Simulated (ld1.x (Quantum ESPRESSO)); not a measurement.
**revPBE RRKJ dataset for europium, scalar-relativistic all-electron reference.**

```json
{
 "Element": "europium",
 "Generator": "ld1.x (Quantum ESPRESSO) 7.5",
 "Type": "norm-conserving RRKJ (Kleinman–Bylander form)",
 "Functional": "revPBE",
 "Relativity": "scalar-relativistic",
 "Frozen core": "[Xe] 4f6",
 "Valence charge": "3",
 "Reference configuration": "5d1 6s2 6p0",
 "Partial waves": "6s (bound): rc 2.60 bohr; 6p (bound, empty): rc 4.15 bohr; 5d (bound): rc 3.15 bohr",
 "Local potential": "all-electron potential smoothed inside 3.35 bohr (lloc = -1)",
 "Core correction": "a·sin(br)/r model core inside 2.35 bohr",
 "rho0": "0.02"
}
```

All-electron outer shells of the reference configuration (revPBE, scalar-relativistic, ld1.x):

| shell | level (eV) | outermost node (bohr) | outermost maximum (bohr) |
| --- | --- | --- | --- |
| 5p | -26.63 | 0.72 | 1.38 |
| 4f | -8.34 | – | 0.59 |
| 6s | -4.01 | 1.63 | 3.47 |
| 5d | -2.60 | 0.81 | 1.98 |
| 6p | -1.32 | 1.96 | 4.63 |

**Question.** Is a potential produced?

**Answer.** No. ld1.x (Quantum ESPRESSO) 7.5 stopped with "compute_chi: n is too large": the Bessel-function wave could not be built (negative determinant in compute_phi), and the routine for χ then failed on it.

Time and hardware: the run behind this lasted 0.2 s of wall time on one thread (processor not recorded).
